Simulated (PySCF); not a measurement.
Numbering as in the mapped SMILES `[CH:1]#[C:2][CH2:3][SiH2:4][N:5]=[CH2:6]`; H(Xn) means a hydrogen on atom n. Ha(C6) is cis to Si4; Hb(C6) is trans to Si4.

Geometry: PBE0-D3(BJ)/def2-SVP; GIAO absolute shieldings from PySCF, gas phase, non-relativistic, averaged over equivalent atoms.

At PBE0/6-31G* (102 basis functions, 8.6 s wall time on 1 thread of an Arm Neoverse V1, shared host):
```
 atoms  σ (ppm)
    C6     31.0
    C2    122.4
    C1    129.8
    C3    189.9
   Si4    413.6
    N5    -97.1
Ha(C6)    23.39
Hb(C6)    23.47
H(Si4)    26.79
 H(C3)    30.38
 H(C1)    30.51
```

Question: Estimate the result of repeating the calculation with PBE0/cc-pVTZ.

Answer: 
```json
{"atoms": "C6", "σ at PBE0/cc-pVTZ": "11.2", "change": "-19.8"}
{"atoms": "C2", "σ at PBE0/cc-pVTZ": "105.3", "change": "-17.1"}
{"atoms": "C1", "σ at PBE0/cc-pVTZ": "116.0", "change": "-13.8"}
{"atoms": "C3", "σ at PBE0/cc-pVTZ": "182.9", "change": "-7.0"}
{"atoms": "Si4", "σ at PBE0/cc-pVTZ": "374.2", "change": "-39.4"}
{"atoms": "N5", "σ at PBE0/cc-pVTZ": "-138.3", "change": "-41.2"}
{"atoms": "Ha(C6)", "σ at PBE0/cc-pVTZ": "22.45", "change": "-0.94"}
{"atoms": "Hb(C6)", "σ at PBE0/cc-pVTZ": "22.57", "change": "-0.90"}
{"atoms": "H(Si4)", "σ at PBE0/cc-pVTZ": "26.33", "change": "-0.46"}
{"atoms": "H(C3)", "σ at PBE0/cc-pVTZ": "29.40", "change": "-0.98"}
{"atoms": "H(C1)", "σ at PBE0/cc-pVTZ": "29.81", "change": "-0.70"}
```

The largest change is at N5 (imine nitrogen). Cost: 282 basis functions, 35 s wall time on 1 thread of an Arm Neoverse V1, shared host. The order of the carbon signals is the same at both levels.
